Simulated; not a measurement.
Exchange energies: the exact (Fock) value of the Kohn-Sham orbitals and density-functional approximations, in hartree. Species: Yb [Xe] 4f14 6s2; P4+ [Ne] 3s1; Fr4+ [Hg] 6p3; Mn [Ar] 3d5 4s2. Method: non-relativistic Kohn-Sham, exchange-only LDA, spin-polarised, spherical densities, point nucleus; computed with a radial shooting solver on a logarithmic mesh with Libxc functionals. Every spin shell is full or empty, so the densities are truly spherical. Functionals are evaluated on that one density, not self-consistently.

[
 {"functional": "exact", "Yb": "-275.620", "P4+": "-21.2400", "Fr4+": "-393.108", "Mn": "-50.7652"},
 {"functional": "LDA", "Yb": "-265.19", "P4+": "-19.465", "Fr4+": "-378.55", "Mn": "-47.522"},
 {"functional": "B88", "Yb": "-276.60", "P4+": "-21.238", "Fr4+": "-393.22", "Mn": "-50.902"},
 {"functional": "PBEsol", "Yb": "-271.14", "P4+": "-20.466", "Fr4+": "-386.14", "Mn": "-49.378"},
 {"functional": "PW91", "Yb": "-276.55", "P4+": "-21.202", "Fr4+": "-393.14", "Mn": "-50.871"},
 {"functional": "WC", "Yb": "-274.57", "P4+": "-20.878", "Fr4+": "-390.61", "Mn": "-50.260"},
 {"functional": "AM05", "Yb": "-265.81", "P4+": "-19.708", "Fr4+": "-379.28", "Mn": "-47.855"},
 {"functional": "revTPSS", "Yb": "-273.85", "P4+": "-21.154", "Fr4+": "-389.46", "Mn": "-50.531"},
 {"functional": "MVS", "Yb": "-276.31", "P4+": "-21.191", "Fr4+": "-393.25", "Mn": "-50.783"}
]

Timing: 4 timed runs behind this took 0.12 to 0.33 s of wall time each, on one thread (processor not recorded).
